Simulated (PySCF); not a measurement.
Partial charges of `[SiH3]CP1CCSCC1`

Species: C5H13PSSi.
Numbering: `[SiH3:1][CH2:2][P:3]1[CH2:4][CH2:5][S:6][CH2:7][CH2:8]1` (hydrogens: H9, H10, H11 on Si1; H12, H13 on C2; H14, H15 on C4; H16, H17 on C5; H18, H19 on C7; H20, H21 on C8)

Structure used (GFN2-xTB), in Å, numbered top down from 1:
```
atom  x, y, z in Å
Si1    3.042   -0.923    0.581
C2     1.821    0.485    0.183
P3     0.121    0.168    0.833
C4    -0.423   -1.120   -0.397
C5    -1.933   -1.287   -0.379
S6    -2.793    0.136   -1.119
C7    -2.254    1.425    0.048
C8    -0.747    1.613    0.029
H9     4.373   -0.478    0.161
H10    3.015   -1.199    2.015
H11    2.682   -2.131   -0.166
H12    1.772    0.670   -0.893
H13    2.167    1.404    0.661
H14   -0.085   -0.851   -1.403
H15    0.046   -2.067   -0.114
H16   -2.306   -1.409    0.641
H17   -2.243   -2.145   -0.976
H18   -2.772    2.330   -0.274
H19   -2.607    1.144    1.042
H20   -0.398    1.744   -1.000
H21   -0.489    2.511    0.600
```

Density: PBE0/pcSseg-1 (PySCF); schemes: Mulliken, IAO, Hirshfeld and ESP-fitted. Geometry: GFN2-xTB, one conformer, isolated molecule.

Problem. Do the Mulliken, IAO, Hirshfeld and ESP-fitted schemes agree on where the charge is lowest?

Solution. All schemes agree: Mulliken C2 (-0.727); IAO C2 (-0.722); Hirshfeld C2 (-0.203); ESP-fitted C2 (-0.482).

Problem. Which atoms carry the highest charge in the Mulliken, IAO, Hirshfeld and ESP-fitted schemes?

Solution. All schemes agree: Mulliken Si1 (+0.513); IAO Si1 (+0.601); Hirshfeld Si1 (+0.309); ESP-fitted Si1 (+0.515).

Problem. For which atoms does the sign change between the 4 schemes (beyond +0.03 e in one, beyond −0.03 e in another)?

Solution. P3, C4, S6 and C8. Atomic charges aren't observables, and each scheme defines them in its own way.

Problem. Give the atomic charges in each scheme.

Solution. In e:

```json
{"atom": "Si1", "environment": "SiH3 silicon", "Mulliken": "+0.513", "IAO": "+0.601", "Hirshfeld": "+0.309", "ESP-fitted": "+0.515"}
{"atom": "C2", "environment": "sp3 carbon bound to silicon", "Mulliken": "-0.727", "IAO": "-0.722", "Hirshfeld": "-0.203", "ESP-fitted": "-0.482"}
{"atom": "P3", "environment": "phosphine phosphorus", "Mulliken": "+0.324", "IAO": "+0.480", "Hirshfeld": "+0.145", "ESP-fitted": "-0.231"}
{"atom": "C4", "environment": "sp3 carbon bound to phosphorus", "Mulliken": "-0.411", "IAO": "-0.442", "Hirshfeld": "-0.123", "ESP-fitted": "+0.040"}
{"atom": "C5", "environment": "sp3 carbon bound to sulfur", "Mulliken": "-0.315", "IAO": "-0.336", "Hirshfeld": "-0.075", "ESP-fitted": "-0.465"}
{"atom": "S6", "environment": "sulfide sulfur", "Mulliken": "-0.022", "IAO": "+0.056", "Hirshfeld": "-0.019", "ESP-fitted": "-0.160"}
{"atom": "C7", "environment": "sp3 carbon bound to sulfur", "Mulliken": "-0.318", "IAO": "-0.337", "Hirshfeld": "-0.076", "ESP-fitted": "-0.344"}
{"atom": "C8", "environment": "sp3 carbon bound to phosphorus", "Mulliken": "-0.401", "IAO": "-0.438", "Hirshfeld": "-0.122", "ESP-fitted": "+0.090"}
{"atom": "H9", "environment": "Si–H hydrogen", "Mulliken": "-0.081", "IAO": "-0.115", "Hirshfeld": "-0.078", "ESP-fitted": "-0.140"}
{"atom": "H10", "environment": "Si–H hydrogen", "Mulliken": "-0.068", "IAO": "-0.114", "Hirshfeld": "-0.076", "ESP-fitted": "-0.104"}
{"atom": "H11", "environment": "Si–H hydrogen", "Mulliken": "-0.080", "IAO": "-0.121", "Hirshfeld": "-0.076", "ESP-fitted": "-0.127"}
{"atom": "H12", "environment": "methylene hydrogen", "Mulliken": "+0.163", "IAO": "+0.146", "Hirshfeld": "+0.039", "ESP-fitted": "+0.147"}
{"atom": "H13", "environment": "methylene hydrogen", "Mulliken": "+0.173", "IAO": "+0.161", "Hirshfeld": "+0.043", "ESP-fitted": "+0.201"}
{"atom": "H14", "environment": "methylene hydrogen", "Mulliken": "+0.147", "IAO": "+0.137", "Hirshfeld": "+0.032", "ESP-fitted": "+0.098"}
{"atom": "H15", "environment": "methylene hydrogen", "Mulliken": "+0.165", "IAO": "+0.147", "Hirshfeld": "+0.038", "ESP-fitted": "+0.092"}
{"atom": "H16", "environment": "methylene hydrogen", "Mulliken": "+0.157", "IAO": "+0.146", "Hirshfeld": "+0.036", "ESP-fitted": "+0.205"}
{"atom": "H17", "environment": "methylene hydrogen", "Mulliken": "+0.164", "IAO": "+0.162", "Hirshfeld": "+0.049", "ESP-fitted": "+0.215"}
{"atom": "H18", "environment": "methylene hydrogen", "Mulliken": "+0.163", "IAO": "+0.161", "Hirshfeld": "+0.048", "ESP-fitted": "+0.177"}
{"atom": "H19", "environment": "methylene hydrogen", "Mulliken": "+0.157", "IAO": "+0.145", "Hirshfeld": "+0.036", "ESP-fitted": "+0.165"}
{"atom": "H20", "environment": "methylene hydrogen", "Mulliken": "+0.146", "IAO": "+0.138", "Hirshfeld": "+0.032", "ESP-fitted": "+0.046"}
{"atom": "H21", "environment": "methylene hydrogen", "Mulliken": "+0.152", "IAO": "+0.146", "Hirshfeld": "+0.039", "ESP-fitted": "+0.061"}
```

Mean size of the charges over all atoms: IAO 0.250 e, Mulliken 0.231 e, ESP-fitted 0.195 e, Hirshfeld 0.081 e. Each set sums to the total charge, 0, to within 0.001 e. The ESP scheme fits charges at the nuclei, held to the total charge, to the electrostatic potential on points at 1.4 to 2.0 times the van der Waals radii. The Mulliken scheme gives each basis function's population to the atom it is centred on and halves the overlap population of two atoms between them.

Problem. How closely do the schemes follow one another over all atoms?

Solution. Correlation coefficient and root-mean-square difference: Mulliken with IAO 0.99, 0.048 e; IAO with Hirshfeld 0.95, 0.211 e; Mulliken with Hirshfeld 0.92, 0.191 e; Mulliken with ESP-fitted 0.70, 0.206 e; Hirshfeld with ESP-fitted 0.68, 0.185 e; IAO with ESP-fitted 0.65, 0.237 e.

Problem. Sum the charges by element, for elements with more than one atom.

Solution. 
| element | atoms | Mulliken | IAO | Hirshfeld | ESP-fitted |
| --- | --- | --- | --- | --- | --- |
| C | 5 | -2.173 | -2.276 | -0.599 | -1.161 |
| H | 13 | +1.358 | +1.139 | +0.163 | +1.036 |

Problem. How many electrons does the Hirshfeld scheme count on C5?

Solution. Z − q = 6 − (-0.075) = 6.075.

Cost: the PBE0/pcSseg-1 NMR shielding run behind this (21 atoms in its input) took 2.1 min on one thread (processor not recorded).
